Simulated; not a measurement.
Consider the ligand exchange at a B–O bond: `[OH][AlH][O]B(F)Cl` + `CCO` → `CCOB(F)Cl` + `[OH][AlH][OH]`.

Calculated with an electronic-structure code (gas phase, PBE0-D4/def2-TZVP geometries, no zero-point term in ΔE). CBS: MP2 limit from def2 TZ/QZ plus the TZ coupled-cluster correction, frozen cores. This one scheme is used for every species. Functionals use def2-TZVPP. B3LYP here is the variant with VWN-RPA as its local correlation; programs differ in this. One conformer a species, not always the lowest.

CCSD(T)/CBS gives +3.9 kJ/mol.

**Question.** Another level gave +9.1 kJ/mol. Which?
A. B3LYP/def2-TZVPP
B. MP2/def2-TZVPP
C. HF/def2-TZVPP
D. LDA (SPW92)/def2-TZVPP

**Answer.** A. B3LYP 9.1, MP2/def2-TZVPP 2.2, HF/def2-TZVPP 19.0, LDA (SPW92) -2.2 kJ/mol.

Largest T1 diagnostic among the species: 0.012.

At CCSD(T), def2-SVP lies +4.7 kJ/mol from the extrapolated value and def2-TZVPP +1.0 kJ/mol. From BLYP to BHLYP (50 % exact exchange), in def2-TZVPP and without D4, ΔE moves by +4.2 kJ/mol. In def2-TZVPP, CCSD(T) changes the Hartree–Fock value by −14.1 kJ/mol (the triples alone add −2.4 kJ/mol) and MP2 changes it by −16.8 kJ/mol.

CCSD(T)/CBS has its own doubt, a few kJ/mol and more with outer-core shells, so smaller differences from it don't rank the levels.

Wall-clock times of runs on species here (6 to 11 atoms): PBE0-D4/def2-TZVPP single point (4 runs), 0.45 to 2.8 s each; PBE0-D4/def2-TZVP vibrational analysis (4 runs), 11 s to 2.6 min each. They ran on 2 to 4 threads of various AMD EPYC, Arm Neoverse and Intel Xeon processors (where recorded). Some hosts were shared, and the program was a development build.
